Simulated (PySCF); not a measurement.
Two species compared at the same levels of theory.

First species: C₅H₇F₂NOSi.
SMILES: `N#C[Si@@H]1C[C@@H](F)OC[C@H]1F`

Second species: C6H11F.
Geometry (PBE0-D3(BJ)/def2-SVP, Å), atoms numbered from 1 in this order:
```xyz
18
C6H11F angstrom
F      1.7776   -0.2726    1.1780
C      1.4277   -0.0578   -0.1498
C      0.5699   -1.2217   -0.6142
C     -0.7633   -1.2645    0.1261
C     -1.5053    0.0640    0.0119
C     -0.6388    1.2224    0.4976
C      0.6943    1.2686   -0.2427
H      2.3693   -0.0191   -0.7252
H      1.1304   -2.1595   -0.4746
H      0.4001   -1.1091   -1.6992
H     -0.5672   -1.4820    1.1894
H     -1.3825   -2.0918   -0.2553
H     -2.4488    0.0264    0.5796
H     -1.7852    0.2357   -1.0440
H     -1.1688    2.1812    0.3838
H     -0.4371    1.0994    1.5750
H      0.5300    1.4946   -1.3108
H      1.3415    2.0655    0.1561
```

Levels: B3LYP/def2-SVPD for HOMO energy, LUMO energy, HOMO–LUMO gap and static isotropic polarisability; TDDFT B3LYP/def2-SVPD for lowest singlet excitation; TDA B3LYP/def2-SVPD for lowest triplet excitation (Tamm–Dancoff); ΔSCF B3LYP/def2-SVPD for vertical ionisation energy. Geometries: PBE0-D3(BJ)/def2-SVP. Each structure is a single optimised conformer of the isolated species, non-relativistic unless stated. Electronic properties by PySCF.

Task: Which has the higher static isotropic polarisability?

Result: The first: 90.2 au against 70.5 au, a difference of 19.7 au.

Task: Which of the two has the higher S1 energy, and by how much?

Result: The second: 7.77 eV against 6.36 eV, a difference of 1.41 eV.

Task: Which of the two has the higher LUMO energy, and by how much?

Result: The second: 0.33 eV against -1.17 eV, a difference of 1.50 eV.

Task: Which of the two has the higher HOMO–LUMO gap, and by how much?

Result: The second: 8.67 eV against 7.22 eV, a difference of 1.45 eV.

Task: Which of the two has the higher HOMO energy, and by how much?

Result: The second: -8.34 eV against -8.39 eV, a difference of 0.05 eV.

Task: Which of the two has the higher T1 energy, and by how much?

Result: The second: 7.63 eV against 5.66 eV, a difference of 1.97 eV.

On the first: The 10 singlets span 6.36 to 7.75 eV, and their oscillator strengths add up to 0.15. The ΔSCF ionisation energy exceeds −ε(HOMO) by 2.03 eV with B3LYP.

On the second: The ΔSCF ionisation energy exceeds −ε(HOMO) by 2.09 eV with B3LYP. The polarisability is 10.45 Å³ as a volume (1 au = 0.148185 Å³), or 1.26 au for each of the 56 electrons.

Of two timed runs behind this (TDDFT B3LYP/def2-SVPD; inputs of 17 to 18 atoms), the shorter took 4.6 min of wall time and the longer 5.9 min, on one thread of Intel Xeon 6975P-C (where recorded). Some hosts were shared with other jobs.
